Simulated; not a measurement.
Reaction (hydrogenolysis of a C–O bond): `C[SiH2][AlH][CH2]O` + H₂ → `[CH3][AlH][SiH2]C` + H₂O

Gas-phase electronic energies from the program, PBE0-D4/def2-TZVP geometries. CBS: MP2 limit from def2 TZ/QZ plus the TZ coupled-cluster correction, frozen cores. This one scheme is used for every species. Functionals use def2-TZVPP. One conformer a species, not always the lowest.

Task: Is it downhill or uphill in electronic energy at CCSD(T)/CBS, and by how much? (Estimate.)

Result: The calculation gave: Downhill: ΔE = -1.43 eV.

Task: What do these levels give: r2SCAN-D4, ωB97X-V, ωB97M-V, r2SCAN, MP2/def2-TZVPP, SCS-MP2/def2-TZVPP, CCSD(T)/def2-TZVPP, HF/def2-QZVPP, MP2/def2-QZVPP, SCS-MP2/def2-QZVPP, MP2/CBS(def2), CCSD/CBS(def2)? (Best estimate.)

Result: The calculation gave: r2SCAN-D4 -1.37, ωB97X-V -1.33, ωB97M-V -1.36, r2SCAN -1.38, MP2/def2-TZVPP -1.44, SCS-MP2/def2-TZVPP -1.41, CCSD(T)/def2-TZVPP -1.41, HF/def2-QZVPP -1.49, MP2/def2-QZVPP -1.46, SCS-MP2/def2-QZVPP -1.43, MP2/CBS(def2) -1.46, CCSD/CBS(def2) -1.46 eV.

Largest T1 diagnostic among the species: 0.011.

In def2-TZVPP, CCSD(T) changes the Hartree–Fock value by +0.07 eV (the triples alone add +0.03 eV) and MP2 changes it by +0.04 eV. The D4 term adds +0.06 eV with B3LYP and +0.03 eV with PBE0; it sums over pairs of atoms, weighted by their polarisabilities, and B3LYP, whose exchange is more repulsive, gets the larger term. From PBE to PBE0 (25 % exact exchange), in def2-TZVPP and without D4, ΔE moves by −0.07 eV.

B3LYP here is the variant with VWN-RPA as its local correlation; programs differ in this.

Wall-clock times of runs on species here (2 to 14 atoms): B97M-V/def2-TZVPP single point (3 runs), 0.15 to 9.5 s each; PBE0-D4/def2-TZVPP single point (4 runs), 0.05 to 5.5 s each; wB97M-V/def2-TZVPP single point (4 runs), 0.15 to 19 s each; CCSD(T)/def2-TZVPP single point (4 runs), 0.1 s to 15 min each. They ran on 2 to 4 threads of Arm Neoverse V1 (where recorded). Some hosts were shared, so the times are rough. The program was a development build.
